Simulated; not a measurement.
Molecular dynamics of C$_{2}$HTe

input.yaml

```yaml
crystal:
  periodic: [false, false, false]
  atoms:
    - { symbol: C, position_ang: [-0.547606, -0.568549, 0.888824] }
    - { symbol: C, position_ang: [-0.344232, 0.192127, -0.160014] }
    - { symbol: Te, position_ang: [1.628645, -0.481465, 0.197954] }
    - { symbol: H, position_ang: [-0.736807, 0.857887, -0.926774] }
magnetization:
  spin_polarized: true
  initial_magnetization: 1
basis:
  gaussian: { orbitals: def2-SVP }
hamiltonian:
  xc: pbe0
  dispersion: d4
md:
  timestep: 1.0
  n_steps: 100
  ensemble: nve
  temperature: 700.0
  initial_velocities: maxwell_boltzmann
  seed: 415010
```

Run as:

```bash
$ dft run input.yaml --threads 1 --pin off --max-ram 2048MiB --backend cpu --events-out ev --progress --plain --runs-dir out
```

It starts from a relaxed structure.

Output, in part (step lines, the closing report, with atoms numbered from 0):

```
md step     0: t =     0.00 fs  T =   700.0 K  F+E_penalty+E_count = -9375.52694904 eV  E_kin = 0.180964 eV  conserved = -9375.34598504 eV  (50 SCF iters)
[... lines left out ...]
Total energy: -9375.44272307 eV, -344.5411651695 hartree
Atom 0 at    -0.669232    -0.565555     0.912170 Å, force     0.664100     0.252640    -0.458668 eV/Å
Atom 1 at    -0.394569     0.186777    -0.129180 Å, force     0.562654    -0.224995     0.001458 eV/Å
Atom 2 at     1.644217    -0.481120     0.193129 Å, force    -1.014467     0.043791     0.232815 eV/Å
Atom 3 at    -0.659009     0.842279    -0.961587 Å, force    -0.212288    -0.071436     0.224395 eV/Å
Dipole moment:     0.379258     0.247902    -0.435213 e Å
```

The steps, from the saved trajectory:

| time (fs) | T (K) | potential energy less start (eV) | conserved less start (meV/atom) |
| --- | --- | --- | --- |
| 0.0 | 700 | 0.000 | 0.00 |
| 3.0 | 621 | 0.021 | 0.07 |
| 6.0 | 463 | 0.062 | 0.06 |
| 9.0 | 272 | 0.111 | 0.12 |
| 12.0 | 151 | 0.143 | 0.16 |
| 15.0 | 155 | 0.141 | 0.11 |
| 18.0 | 221 | 0.124 | 0.11 |
| 21.0 | 286 | 0.107 | 0.07 |
| 24.0 | 326 | 0.097 | 0.09 |
| 27.0 | 357 | 0.089 | 0.10 |
| 30.0 | 369 | 0.086 | 0.06 |
| 33.0 | 355 | 0.090 | 0.12 |
| 36.0 | 358 | 0.089 | 0.08 |
| 39.0 | 341 | 0.093 | 0.09 |
| 42.0 | 315 | 0.100 | 0.13 |
| 45.0 | 336 | 0.094 | 0.09 |
| 48.0 | 375 | 0.084 | 0.11 |
| 51.0 | 411 | 0.075 | 0.07 |
| 54.0 | 413 | 0.075 | 0.07 |
| 57.0 | 376 | 0.084 | 0.09 |
| 60.0 | 303 | 0.103 | 0.07 |
| 63.0 | 228 | 0.123 | 0.15 |
| 66.0 | 239 | 0.120 | 0.12 |
| 69.0 | 318 | 0.099 | 0.07 |
| 72.0 | 390 | 0.080 | 0.09 |
| 75.0 | 442 | 0.067 | 0.04 |
| 78.0 | 427 | 0.071 | 0.08 |
| 81.0 | 375 | 0.084 | 0.09 |
| 84.0 | 339 | 0.094 | 0.11 |
| 87.0 | 366 | 0.087 | 0.14 |
| 90.0 | 458 | 0.063 | 0.05 |
| 93.0 | 500 | 0.052 | 0.07 |
| 96.0 | 476 | 0.058 | 0.07 |
| 99.0 | 404 | 0.077 | 0.07 |

All steps were run. The conserved energy stayed within 0.17 meV per atom of its start (net change 0.068 meV per atom), so the integration is sound. The temperature averaged 0.54 of the 700 K drawn at the start: a run that starts near a minimum puts about half its kinetic energy into the potential. A run of 0.1 ps of so small a system gives no equilibrium averages.

The same pairs are bonded in the first frame and the last. Pairs count as bonded within 1.25 times the sum of covalent radii (0.12 Å more for H–H).

Last frame:

```xyz
4
Properties=species:S:1:pos:R:3
C -0.669 -0.566 0.912
C -0.395 0.187 -0.129
Te 1.644 -0.481 0.193
H -0.659 0.842 -0.962
```

Time of the run: 5.8 min on 1 thread of Arm Neoverse V1, with other jobs on the host, peak memory 0.15 GiB.
